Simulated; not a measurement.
GeC5, relaxed as a singlet with RKS PBE-D4/def2-SVP, starting from the GFN2-xTB geometry. Force threshold 0.02 eV/Å.

The restricted singlet is unstable towards broken spin symmetry in Hartree–Fock (as tested in another run); at PBE-D4/def2-SVP this wasn't settled. Another isomer (singlet) lies 0.20 eV lower at PBE0-D4/def2-TZVP; other spin states weren't run for this one.

Start:

```xyz
6

Ge    1.217    0.699    1.418
C    -0.163   -0.765    0.820
C    -0.097    0.121   -0.194
C    -0.503    0.419   -1.417
C    -0.709    0.591   -2.653
C     0.255   -1.064    2.026
```

| step | energy (eV) | largest force component (eV/Å) | SCF passes |
| --- | --- | --- | --- |
| 1 | -61668.7218 | 1.802 | 23 |
| 2 | -61668.8148 | 0.517 | 23 |
| 3 | -61668.8199 | 0.194 | 23 |
| 4 | -61668.8349 | 0.125 | 30 |
| 5 | -61668.8356 | 0.039 | 25 |
| 6 | -61668.8356 | 0.007 | 25 |

Force components are those of the run's own axes.

End:

```csv
atom,x (Å),y (Å),z (Å)
Ge1,1.2000,0.6915,1.4395
C2,-0.1476,-0.7641,0.8568
C3,-0.0578,0.0759,-0.2345
C4,-0.4517,0.3515,-1.4725
C5,-0.7861,0.6903,-2.6828
C6,0.2432,-1.0450,2.0935
```

By distances, no bond broke or formed. The bond that changes most is C4–C5, from 1.26 to 1.30 Å (atoms count from 1).

No frequencies were taken in this run, so the end may be a saddle point.

Run time 3.7 s (4 threads of Arm Neoverse V2 on a shared host).
